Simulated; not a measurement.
Values are calculated unless marked as measured or tabulated.
Species: Bi V. Configuration: [Kr] 4d10 4f14 5s2 5p5 5d10 6s2 (not the ground configuration).

Code: a radial shooting solver on a logarithmic mesh with Libxc functionals. Model: Dirac Kohn-Sham, LDA (Slater exchange, Perdew-Wang correlation), spin-unpolarised, spherical densities, finite nucleus; open shells fill j = l - 1/2 first; Fermi nuclear charge, rms radius 5.5211 fm.

Energy parts (Ry):
total: -43113.8935
kinetic: 50344.6229
electron-nucleus: -108995.0378
Hartree: 16306.9131
exchange-correlation: -770.3917

Orbitals (lengths in bohr, moments of r in powers of bohr; r(90%) holds 90 % of the orbital's charge):
| orbital | occ. | eigenvalue (Ry) | r(90%) | <r> | <r^4> | <1/r> |
|---|---|---|---|---|---|---|
| 1s1/2 | 2 | -6646.614 | 0.0290 | 0.01581 | 3.340e-07 | 103.1 |
| 2s1/2 | 2 | -1196.359 | 0.103 | 0.06583 | 0.00004759 | 25.55 |
| 2p1/2 | 2 | -1150.533 | 0.0903 | 0.05390 | 0.00002792 | 25.53 |
| 2p3/2 | 4 | -980.2315 | 0.102 | 0.06294 | 0.00004568 | 20.24 |
| 3s1/2 | 2 | -291.4759 | 0.252 | 0.1712 | 0.001716 | 9.366 |
| 3p1/2 | 2 | -270.5759 | 0.244 | 0.1616 | 0.001480 | 9.285 |
| 3p3/2 | 4 | -232.4535 | 0.267 | 0.1781 | 0.002125 | 7.899 |
| 3d3/2 | 4 | -197.8472 | 0.240 | 0.1545 | 0.001386 | 7.802 |
| 3d5/2 | 6 | -189.7567 | 0.247 | 0.1595 | 0.001544 | 7.496 |
| 4s1/2 | 2 | -69.61342 | 0.541 | 0.3772 | 0.03728 | 3.987 |
| 4p1/2 | 2 | -60.50078 | 0.549 | 0.3778 | 0.03909 | 3.880 |
| 4p3/2 | 4 | -51.08408 | 0.598 | 0.4127 | 0.05520 | 3.398 |
| 4d3/2 | 4 | -36.17073 | 0.620 | 0.4161 | 0.06286 | 3.205 |
| 4d5/2 | 6 | -34.41182 | 0.636 | 0.4272 | 0.06958 | 3.097 |
| 4f5/2 | 6 | -15.03196 | 0.692 | 0.4373 | 0.1000 | 2.769 |
| 4f7/2 | 8 | -14.62712 | 0.701 | 0.4434 | 0.1056 | 2.728 |
| 5s1/2 | 2 | -15.06862 | 1.18 | 0.8269 | 0.8376 | 1.682 |
| 5p1/2 | 2 | -11.86972 | 1.26 | 0.8775 | 1.100 | 1.565 |
| 5p3/2 | 3 | -10.00018 | 1.39 | 0.9639 | 1.605 | 1.390 |
| 5d3/2 | 4 | -5.45653 | 1.72 | 1.161 | 3.779 | 1.132 |
| 5d5/2 | 6 | -5.21380 | 1.78 | 1.197 | 4.266 | 1.093 |
| 6s1/2 | 2 | -3.92858 | 2.71 | 1.910 | 23.31 | 0.6803 |
| 6p1/2 | 0 | -3.10599 | 3.05 | 2.146 | 37.62 | 0.6002 |
| 6p3/2 | 0 | -2.81207 | 3.31 | 2.330 | 51.81 | 0.5475 |
| 7s1/2 | 0 | -1.67752 | 5.30 | 3.800 | 350.2 | 0.3429 |

The highest occupied level is 6s1/2 at -53.451 eV. Summed over all electrons, <r^2> = 37.87 bohr^2, which gives a Langevin (diamagnetic) susceptibility term of -30 x 10^-6 cm^3/mol. The density falls to 0.001 e/bohr^3 at r = 3.31 bohr. The electron density at the nucleus is 2.957e+06 e/bohr^3.

Time and hardware: the run behind this took 0.22 s of wall time on one thread (processor not recorded).
